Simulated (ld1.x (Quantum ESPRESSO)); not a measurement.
**neodymium (Nd): PAW pseudisation with PBEsol, scalar-relativistic reference atom.**

| Property | Result |
| --- | --- |
| Element | neodymium (Nd) |
| Generator | ld1.x (Quantum ESPRESSO) 7.5 |
| Type | PAW |
| Functional | PBEsol |
| Relativity | scalar-relativistic |
| Frozen core | [Kr] |
| Valence charge | 24 |
| Reference configuration | 4d10 4f4 5s2 5p6 5d0 6s1.75 6p0.25 |
| Partial waves | 5s (bound): rcut 1.90, rcutus 2.20 bohr; 6s (bound): rcut 1.90, rcutus 2.20 bohr; 5p (bound): rcut 2.25, rcutus 2.60 bohr; 6p (bound): rcut 2.25, rcutus 2.60 bohr; 4d (bound): rcut 1.20, rcutus 1.50 bohr; 5d (bound, empty): rcut 1.20, rcutus 1.50 bohr; 4f (bound): rcut 1.25, rcutus 1.70 bohr; 4f channel at 3.5 Ry: rcut 1.25, rcutus 1.70 bohr |
| Local potential | all-electron potential smoothed inside 1.90 bohr (lloc = -1) |
| Core correction | a·sin(br)/r model core inside 1.55 bohr |
| Augmentation charge | PSQ, inside the norm-conserving radii |

All-electron outer shells of the reference configuration (PBEsol, scalar-relativistic, ld1.x):

```csv
shell,level (eV),outermost node (bohr),outermost maximum (bohr)
4s,-302.80,0.31,0.57
4p,-226.00,0.32,0.59
4d,-116.87,0.29,0.62
5s,-40.81,0.72,1.32
5p,-22.41,0.77,1.50
6s,-3.70,1.77,3.78
5d,-2.17,0.88,2.21
4f,-2.09,–,0.67
6p,-1.37,2.13,5.04
```

What the tests gave:

* Configuration tests: test run stopped at test 5 of 7 (negative rho), 2 before it not solved; not counted: 4d10 4f4 5s2 5p6 5d0 6s2 6p0 (pseudo-atom not self-consistent, printed error +1.4 eV); 4d10 4f4 5s2 5p6 5d1 6s0 6p0 (solver errors, printed error -3.3 eV)
* Lowest eigenvalue of the overlap operator: -0.05 (p channel); it is negative, so in a basis up to 400 Ry S is not positive definite and the file is unfit for use
* Density cutoff estimated by the generator: 352 Ry

The ghost test of this file was not conclusive. Its overlap operator is not positive definite in a basis up to 400 Ry (lowest eigenvalue p -0.05), so the file is unfit for use: the generalised eigenproblem breaks down once the basis is large enough, and its test numbers describe a broken file.

Generation and tests took about 4.1 s on one core of a shared server CPU.
